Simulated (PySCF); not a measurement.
Field gradients at the hydrogen positions

C7H11F3O.
SMILES with atom numbers: `[CH2:1]=[C:2]([O:3][C:4]([F:5])([F:6])[F:7])[C:8]([CH3:9])([CH3:10])[CH3:11]` (hydrogens: H12, H13 on C1; H14, H15, H16 on C9; H17, H18, H19 on C10; H20, H21, H22 on C11)

Geometry (GFN2-xTB, Å), atoms numbered from 1 in this order:
```xyz
22
C7H11F3O angstrom
C      0.7142    1.4529   -1.0648
C      0.4925    0.4519   -0.2342
O      1.4820   -0.0744    0.6290
C      2.6920    0.4319    0.6579
F      3.4158   -0.2405    1.5523
F      3.3620    0.3535   -0.5066
F      2.7505    1.7272    1.0192
C     -0.7996   -0.3112   -0.0281
C     -1.2334   -0.1381    1.4336
C     -1.9056    0.2008   -0.9504
C     -0.5409   -1.7947   -0.3216
H     -0.0688    1.8159   -1.7004
H      1.6605    1.9545   -1.1574
H     -1.3953    0.9134    1.6598
H     -2.1604   -0.6770    1.6115
H     -0.4727   -0.5254    2.1052
H     -1.6253    0.0862   -1.9941
H     -2.1265    1.2464   -0.7533
H     -2.8107   -0.3757   -0.7767
H     -0.2326   -1.9280   -1.3562
H      0.2401   -2.1809    0.3270
H     -1.4480   -2.3693   -0.1526
```

Level: PBE0/pcSseg-1 (PySCF, non-relativistic); Q(2H) = 0.00286 b; rigid geometry, the same for H and D, with no vibrational averaging.

Question: Rank these positions by the coupling χzz of a deuteron there, largest first.
A. H12 (vinylic hydrogen)
B. H13 (vinylic hydrogen)
C. H19 (methyl hydrogen)

Answer: A (232 kHz), B (225 kHz), C (212 kHz).

Question: Tabulate Vzz, the asymmetry η and χzz = 234.96 MHz × Q × Vzz for every hydrogen position.

Answer: 
```tsv
atom	bonded to	bond length (Å)	Vzz (au)	η	χzz (kHz)
H12	C1	1.072	0.3460	0.07	232
H13	C1	1.075	0.3345	0.09	225
H14	C9	1.088	0.3136	0.02	211
H15	C9	1.087	0.3167	0.02	213
H16	C9	1.086	0.3142	0.02	211
H17	C10	1.087	0.3152	0.01	212
H18	C10	1.087	0.3153	0.01	212
H19	C10	1.087	0.3154	0.02	212
H20	C11	1.088	0.3136	0.02	211
H21	C11	1.086	0.3141	0.02	211
H22	C11	1.087	0.3165	0.02	213
```

Question: How does χzz go with the bond length over the 11 C–H bonds?

Answer: A straight-line fit has a slope of -12.7 kHz for each 0.01 Å, with a correlation coefficient of -0.99, over lengths from 1.072 to 1.088 Å. The longer bonds have the smaller couplings here.

Isolated species at its GFN2-xTB geometry (one conformer only). GFN2-xTB bond lengths can be off by several hundredths of an ångström, more for odd bonds, and the gradients follow them. With a basis this small, the couplings can be 20 % off.

The PBE0/pcSseg-1 NMR shielding run behind this (22 atoms in its input) took 70 s of wall time on one thread of Arm Neoverse V1, with a peak memory of 1.2 GiB. The host was shared, so the time is rough.
